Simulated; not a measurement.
Two members of one family ((ring)TiCl3), computed with an electronic-structure code in the gas phase. The two geometries come from different levels. Binding counts from free atoms in the multiplicity of their measured ground term, without zero-point energy. Names give formal oxidation states. A dash marks a value that wasn't run or was left out as unsound. The structures are stationary points that may keep the symmetry of their start. Remarks come from the PBE and PBE0 runs and from stability tests at other levels; not every state was tested. HOMO above LUMO (over both spins in singlets and doublets, within one spin in higher multiplets; at PBE or PBE0), or a gap under 0.15 eV within one spin, warns that the state may not be the lowest or that an electron is smeared out.

First: Ti(C5H4vinyl)Cl3 (singlet, charge 0, PBE-D4/def2-SVP geometry).

| atom | x (Å) | y (Å) | z (Å) |
| --- | --- | --- | --- |
| Ti1 | 0.2884 | -1.4401 | 0.6446 |
| C2 | -0.3136 | 0.7102 | -0.1459 |
| C3 | -1.4189 | 0.7865 | -1.0981 |
| C4 | -1.3076 | 0.7169 | -2.4420 |
| C5 | -0.4582 | 0.7151 | 1.2845 |
| C6 | 0.8180 | 0.5165 | 1.8706 |
| C7 | 1.7732 | 0.3963 | 0.8142 |
| C8 | 1.0843 | 0.5148 | -0.4208 |
| H9 | -2.4186 | 0.9019 | -0.6444 |
| H10 | -2.1969 | 0.7811 | -3.0859 |
| H11 | -0.3371 | 0.5759 | -2.9445 |
| H12 | -1.4102 | 0.8043 | 1.8203 |
| H13 | 1.0318 | 0.4198 | 2.9421 |
| H14 | 2.8432 | 0.1880 | 0.9371 |
| H15 | 1.5362 | 0.4301 | -1.4140 |
| Cl16 | -1.7758 | -2.0715 | 1.1663 |
| Cl17 | 1.5883 | -2.5638 | 2.0454 |
| Cl18 | 0.6736 | -2.3820 | -1.3294 |

```json
{"level": "PBE-D4/def2-SVP", "HOMO (eV)": "-6.10", "LUMO (eV)": "-3.65", "gap (eV)": "2.45", "vertical triplet (eV)": "–", "binding per atom (eV)": "4.95"}
{"level": "PBE-D4/def2-TZVP", "HOMO (eV)": "-6.19", "LUMO (eV)": "-3.76", "gap (eV)": "2.44", "vertical triplet (eV)": "2.51", "binding per atom (eV)": "–"}
{"level": "r2SCAN-D4/def2-TZVP", "HOMO (eV)": "-6.38", "LUMO (eV)": "-3.75", "gap (eV)": "2.64", "vertical triplet (eV)": "2.43", "binding per atom (eV)": "–"}
{"level": "B3LYP-D4/6-31G", "HOMO (eV)": "-7.01", "LUMO (eV)": "-3.25", "gap (eV)": "3.76", "vertical triplet (eV)": "–", "binding per atom (eV)": "4.56"}
{"level": "PBE0-D4/def2-SVP", "HOMO (eV)": "-7.17", "LUMO (eV)": "-2.92", "gap (eV)": "4.25", "vertical triplet (eV)": "–", "binding per atom (eV)": "4.80"}
```

Metal–donor distances: 5 × C 2.36 to 2.37 Å, 3 × Cl 2.22 Å. Remarks: restricted SCF unstable in HF.

Second: Ti(1,3-C5H3Me2)Cl3 (singlet, charge 0, r2SCAN-D4/def2-SVP geometry).

```xyz
20

Ti    0.339    0.898    1.130
C    -2.380    0.925   -0.837
C    -0.997    0.371   -0.733
C    -0.622   -0.854   -0.109
C     0.792   -1.005   -0.180
C     1.595   -2.130    0.387
C     1.295    0.136   -0.874
C     0.204    0.975   -1.211
H    -2.360    2.022   -0.912
H    -2.887    0.529   -1.732
H    -2.984    0.650    0.041
H    -1.303   -1.537    0.398
H     1.670   -2.954   -0.342
H     2.613   -1.801    0.639
H     1.125   -2.531    1.299
H     2.349    0.353   -1.050
H     0.269    1.950   -1.693
Cl   -0.282    3.033    1.068
Cl    2.419    0.935    1.917
Cl   -0.856    0.036    2.795
```

Question: What does the change do? Estimate second minus first.

Answer: 
```json
{"level": "PBE-D4/def2-SVP", "Δ HOMO (eV)": "-0.18", "Δ LUMO (eV)": "0.14", "Δ gap (eV)": "0.32", "Δ vertical triplet (eV)": "–", "Δ binding per atom (eV)": "-0.18"}
{"level": "PBE-D4/def2-TZVP", "Δ HOMO (eV)": "-0.18", "Δ LUMO (eV)": "0.15", "Δ gap (eV)": "0.33", "Δ vertical triplet (eV)": "0.40", "Δ binding per atom (eV)": "–"}
{"level": "r2SCAN-D4/def2-TZVP", "Δ HOMO (eV)": "-0.21", "Δ LUMO (eV)": "0.16", "Δ gap (eV)": "0.37", "Δ vertical triplet (eV)": "0.39", "Δ binding per atom (eV)": "–"}
{"level": "B3LYP-D4/6-31G", "Δ HOMO (eV)": "-0.34", "Δ LUMO (eV)": "0.16", "Δ gap (eV)": "0.50", "Δ vertical triplet (eV)": "–", "Δ binding per atom (eV)": "-0.13"}
{"level": "PBE0-D4/def2-SVP", "Δ HOMO (eV)": "-0.28", "Δ LUMO (eV)": "0.19", "Δ gap (eV)": "0.47", "Δ vertical triplet (eV)": "–", "Δ binding per atom (eV)": "-0.15"}
```

Metal–donor distances: 5 × C 2.35 Å, 3 × Cl 2.22 Å. Remarks: gap within one spin near zero at PBE or PBE0 (triplet).

Time and hardware: 21 timed runs behind this (inputs of 18 to 20 atoms) took 2 to 80 s of wall time each (median 20 s), on 4 to 6 threads of Arm Neoverse V1 or Intel Xeon 6975P-C. Of these: PBE-D4/def2-SVP single point (2 runs, 18 to 20 atoms), 2 to 6.5 s each on 4 to 6 threads; B3LYP-D4/6-31G single point (2 runs, 18 to 20 atoms), 2.1 to 6.5 s each on 4 to 6 threads; PBE-D4/def2-TZVP single point (7 runs, 18 to 20 atoms), 4.3 to 35 s each on 4 to 6 threads; PBE0-D4/def2-TZVP single point (2 runs, 18 to 20 atoms), 17 to 32 s each on 4 to 6 threads; r2SCAN-D4/def2-TZVP single point (4 runs, 18 to 20 atoms), 7 to 80 s each on 4 to 6 threads; PBE-D4/def2-SVP relaxation (18 atoms), 64 s on 4 threads. Launch command of the longest: `dft run in.yaml --threads 4 --pin off --events-out ev --progress --plain --max-ram 6963MiB`. The times give a sense of scale, and aren't a controlled comparison. The hosts were shared, so the times are rough. The program was a development build.
